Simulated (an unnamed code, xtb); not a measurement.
## Two isomers of CHF2GaO

We compare I, `FC(F)[O][Ga]`, a singlet, with II, `O=[CH][Ga]([F])[F]`, a singlet. Both are isolated molecules in the gas phase, relaxed with B3LYP-D3(BJ)/6-311G**; the shapes shown needn't be the lowest conformers.

I (Å):

```xyz
6

C    -0.2195    0.7288   -1.4392
F    -1.2411    0.7473   -0.5005
F     0.5778   -0.3445   -1.0677
Ga    1.3861    2.6057    0.0610
O     0.4664    1.8606   -1.4186
H    -0.6634    0.4927   -2.4085
```

II (Å):

```yaml
atoms:
  - { symbol: C, position_ang: [-0.3655, 1.4028, 0.6347] }
  - { symbol: F, position_ang: [-1.8188, -1.1913, -0.8668] }
  - { symbol: F, position_ang: [0.4468, -1.8535, 0.9124] }
  - { symbol: Ga, position_ang: [-0.5703, -0.5929, 0.2283] }
  - { symbol: O, position_ang: [0.4824, 1.7981, 1.3792] }
  - { symbol: H, position_ang: [-1.0751, 2.0966, 0.1347] }
```

Question: Estimate E(II) − E(I) at the level CCSD(T)/def2-SVP + ΔMP2/def2-TZVPP.

Answer: Calculated at CCSD(T)/def2-SVP + ΔMP2/def2-TZVPP: E(II) − E(I) = −7.5 kcal/mol, so structure II lies lower.

The same difference at several levels:

```json
{"level": "B3LYP-D3(BJ)/6-311G**", "geometry": "B3LYP-D3(BJ)/6-311G**", "E(II) − E(I) (kcal/mol)": "−1.7", "departure from the last row (kcal/mol)": "+5.7", "job, with rough time for the two": "optimisation, 60 s"}
{"level": "HF/def2-SVP", "geometry": "B3LYP-D3(BJ)/6-311G**", "E(II) − E(I) (kcal/mol)": "−0.3", "departure from the last row (kcal/mol)": "+7.2", "job, with rough time for the two": "part of the CCSD(T) run"}
{"level": "MP2/def2-SVP", "geometry": "B3LYP-D3(BJ)/6-311G**", "E(II) − E(I) (kcal/mol)": "−11.6", "departure from the last row (kcal/mol)": "−4.1", "job, with rough time for the two": "part of the CCSD(T) run"}
{"level": "CCSD(T)/def2-SVP", "geometry": "B3LYP-D3(BJ)/6-311G**", "E(II) − E(I) (kcal/mol)": "−6.8", "departure from the last row (kcal/mol)": "+0.7", "job, with rough time for the two": "single point"}
{"level": "CCSD(T)/def2-SVP + ΔMP2/def2-TZVPP", "geometry": "B3LYP-D3(BJ)/6-311G**", "E(II) − E(I) (kcal/mol)": "−7.5", "departure from the last row (kcal/mol)": "", "job, with rough time for the two": "single point, 22 s"}
```

As drawn, II has 1 C=O, 1 C–Ga, 2 F–Ga in place of 2 C–F, 1 C–O, 1 Ga–O.

HF/def2-SVP finds them nearly level. The largest departure from CCSD(T)/def2-SVP + ΔMP2/def2-TZVPP is that of HF/def2-SVP, 7.2 kcal/mol. A small imaginary or near-zero mode remains, so no thermal terms are given. Levels run at GFN2-xTB geometries aren't shown. The last row adds to CCSD(T) the change of the MP2 difference between the two basis sets, here −0.7 kcal/mol.

The correlated steps freeze 13 core orbitals; the filled d shell of Ga is correlated, in a basis made for valence electrons. Programs: unnamed code; the last row on 2 threads of Arm Neoverse V1 on a shared host.
